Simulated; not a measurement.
All-electron atom: Md+ in [Rn] 5f(up 7, down 6) 7s(up 0.5, down 0.5) (fractional occupations, a model configuration).

All-electron calculation, scalar-relativistic Kohn-Sham, PBE, spin-polarised, spherical densities, point nucleus. Program: a radial shooting solver on a logarithmic mesh with Libxc functionals.

Energy parts (eV):
total: -970188.25
kinetic: 1199847.83
electron-nucleus: -2510191.80
Hartree: 355431.11
exchange-correlation: -15275.38

Orbitals (lengths in bohr, moments of r in powers of bohr; r(max) is where P^2 peaks):
orbital  occ.  eigenvalue (eV)      <r^2>    r(max)
1s up       1        -146699.7  0.0001975  0.006740
1s down     1        -146699.7  0.0001975  0.006740
2s up       1        -28467.20   0.002916   0.04142
2s down     1        -28467.19   0.002916   0.04142
2p up       3        -22701.30   0.002774   0.03660
2p down     3        -22701.30   0.002774   0.03660
3s up       1        -7396.928    0.01875    0.1182
3s down     1        -7396.781    0.01875    0.1182
3p up       3        -5832.211    0.02106    0.1237
3p down     3        -5832.053    0.02106    0.1237
3d up       5        -4682.436    0.01770    0.1016
3d down     5        -4682.310    0.01770    0.1016
4s up       1        -1985.976    0.08491    0.2622
4s down     1        -1985.883    0.08491    0.2622
4p up       3        -1477.852     0.1023    0.2855
4p down     3        -1477.776     0.1023    0.2855
4d up       5        -1039.676     0.1106    0.2879
4d down     5        -1039.590     0.1105    0.2879
4f up       7        -599.4088     0.1041    0.2458
4f down     7        -599.2696     0.1041    0.2458
5s up       1        -462.3980     0.3446    0.5324
5s down     1        -461.9714     0.3444    0.5323
5p up       3        -299.3340     0.4486    0.5983
5p down     3        -298.7918     0.4483    0.5982
5d up       5        -148.7107     0.6044    0.6662
5d down     5        -148.0923     0.6042    0.6659
5f up       7         -12.5931      1.456    0.8041
5f down     6         -12.0174      1.479    0.8041
6s up       1         -69.2349      1.681     1.116
6s down     1         -68.7163      1.686     1.116
6p up       3         -32.3760      2.823     1.373
6p down     3         -32.0276      2.841     1.375
7s up     0.5          -9.7070      13.36     2.968
7s down   0.5          -9.6518      13.45     2.979

The highest occupied level is 7s down at -9.652 eV. The density falls to 0.001 e/bohr^3 at r = 4.31 bohr. Spin moment in Bohr magnetons: 1. Summed over all electrons, <r^2> = 65.96 bohr^2, which gives a Langevin (diamagnetic) susceptibility term of -52.2 x 10^-6 cm^3/mol.

Time and hardware: the run behind this took 0.51 s (wall time) on one thread (processor not recorded).
